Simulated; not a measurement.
Pm I, 61 electrons, occupied as [Xe] 4f5 5f2 (not the ground configuration). Calculated with a radial shooting solver on a logarithmic mesh with Libxc functionals: Dirac Kohn-Sham, PBE, spin-unpolarised, spherical densities, finite nucleus; open shells fill j = l - 1/2 first; Fermi nuclear charge, rms radius 4.962 fm.

Normalised radial functions P(r) = r R(r) (large component), r in bohr:

r           4d5/2    5s1/2    5p3/2
0.005277   0.0006   0.1250   0.0116
0.007384   0.0015   0.1438   0.0210
0.01042    0.0039   0.1525   0.0373
0.01458    0.0097   0.1390   0.0630
0.0204     0.0234   0.0904   0.1006
0.02854    0.0543  -0.0020   0.1483
0.04026    0.1204  -0.1292   0.1936
0.05634    0.2410  -0.2306   0.2021
0.07884    0.4292  -0.2149   0.1293
0.1103     0.6474  -0.0153  -0.0457
0.1544     0.7575   0.2691  -0.2457
0.2178     0.5272   0.3273  -0.2724
0.3047    -0.1386  -0.0504   0.0136
0.4264    -0.9500  -0.4924   0.3873
0.5967    -1.3352  -0.3309   0.3658
0.8417    -1.0513   0.4328  -0.1880
1.178     -0.5111   0.9602  -0.7526
1.648     -0.1484   0.8317  -0.8629
2.306     -0.0227   0.3892  -0.5585
3.227     -0.0015   0.0966  -0.2137
4.552     0.0000   0.0103  -0.0418
6.37      0.0000   0.0004  -0.0038
8.914     0.0000   0.0000  -0.0001
12.47     0.0000   0.0000  0.0000
17.59     0.0000   0.0000  0.0000
24.62      0.0000   0.0000  0.0000
34.45      0.0000   0.0000  0.0000

4d5/2: eigenvalue -127.81 eV, 1 radial node at r = 0.288 bohr, <r> = 0.693 bohr, 90 % of the charge inside 1.04 bohr. 5s1/2: eigenvalue -49.100 eV, 4 radial nodes at r = 0.0284, 0.112, 0.295, 0.702 bohr, <r> = 1.44 bohr, 90 % of the charge inside 2.07 bohr. 5p3/2: eigenvalue -28.922 eV, 3 radial nodes at r = 0.102, 0.301, 0.764 bohr, <r> = 1.71 bohr, 90 % of the charge inside 2.50 bohr.

Timing: the run behind this needed 0.2 s on one thread (processor not recorded).
